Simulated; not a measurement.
Charge is removed step by step from the 6d up level of Sg+, starting from [Rn] 5f14 6d(up 3, down 0) 7s2. All-electron calculation, scalar-relativistic Kohn-Sham, BLYP, spin-polarised, spherical densities, finite nucleus; Fermi nuclear charge, rms radius 5.97 fm (estimated from 0.836 A^(1/3) + 0.57 fm). Program: a radial shooting solver on a logarithmic mesh with Libxc functionals.

| removed (e) | E - E(0) (eV) | eigenvalue (eV) | E minus straight line (eV) |
|---|---|---|---|
| 0 | 0.000 | -12.305 | 0.000 |
| 0.1 | 1.275 | -13.201 | -0.419 |
| 0.2 | 2.640 | -14.110 | -0.748 |
| 0.3 | 4.097 | -15.030 | -0.986 |
| 0.4 | 5.646 | -15.961 | -1.131 |
| 0.5 | 7.288 | -16.903 | -1.183 |
| 0.6 | 9.026 | -17.855 | -1.140 |
| 0.7 | 10.859 | -18.818 | -1.001 |
| 0.8 | 12.789 | -19.791 | -0.765 |
| 0.9 | 14.816 | -20.773 | -0.432 |
| 1 | 16.942 | -21.765 | 0.000 |

Removing the whole electron costs 16.942 eV by Delta-SCF, against 12.305 eV from minus the eigenvalue at the starting occupation. Slater's transition state (half an electron removed) gives 16.903 eV. Integrating minus the eigenvalue over the occupation (Janak's theorem) gives 16.947 eV. In this scalar-relativistic scheme the density is built from large components alone, so the theorem holds only approximately. The mean slope of the eigenvalue, de/dn, is 9.46 eV per electron.

Run times: 11 timed runs behind this needed 0.37 to 0.39 s of wall time each (median 0.38 s), on one thread (processor not recorded).
